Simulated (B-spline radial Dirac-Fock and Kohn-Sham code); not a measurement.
## Core and valence levels of Bk⁶⁷⁺

System: Bk⁶⁷⁺, configuration [Ar] 3d10 4s2; nuclear rms radius 5.8153 fm (A = 247).

The computed values come from a B-spline atomic structure program: Dirac-Fock energy differences between relaxed states, corrected for Breit and QED terms. No correlation. Energies are counted from the vacuum level.

All terms are in eV, carry their sign (relaxation lowers the binding energy) and add up to the binding energy; ⟨r⟩ is the mean radius of the orbital in the initial state.

```csv
subshell,−ε (Koopmans),relaxation,Gaunt,retardation,self-energy,vacuum polarisation,binding energy,⟨r⟩ (bohr)
1s,136992.9,-62.18,-636.79,60.70,-425.26,115.08,136044.5,0.013
2s,29807.1,-22.23,-81.57,6.58,-72.63,19.10,29656.4,0.052
2p1/2,28937.9,-27.61,-135.61,12.20,-8.55,2.75,28781.1,0.042
2p3/2,23910.2,-21.46,-84.03,20.48,-6.95,-0.53,23817.7,0.053
3s,10724.6,-3.82,-19.07,1.80,-17.83,4.69,10690.4,0.133
3p1/2,10338.2,-4.79,-30.35,2.42,-2.68,0.76,10303.6,0.125
3p3/2,9099.0,-3.41,-18.81,4.76,-2.10,-0.17,9079.3,0.142
3d3/2,8531.2,-5.03,-14.45,1.57,0.91,-0.19,8514.1,0.122
3d5/2,8285.4,-4.41,-10.65,1.71,0.31,-0.18,8272.2,0.127
4s,5281.7,-0.36,-6.88,0.79,-6.17,1.63,5270.7,0.264
```

For the deepest level, K (1s), the Breit terms make up -0.423 % of the binding energy, QED -0.228 % and orbital relaxation -0.046 %.

Going to the tabulated ground configuration of the next ion removes an electron from N1 (4s), computed at 5270.7 eV. NIST lists 5270 ± 40 eV as the ionisation energy of this species (theoretical), -0.68 eV from the computed value, within the stated uncertainty.
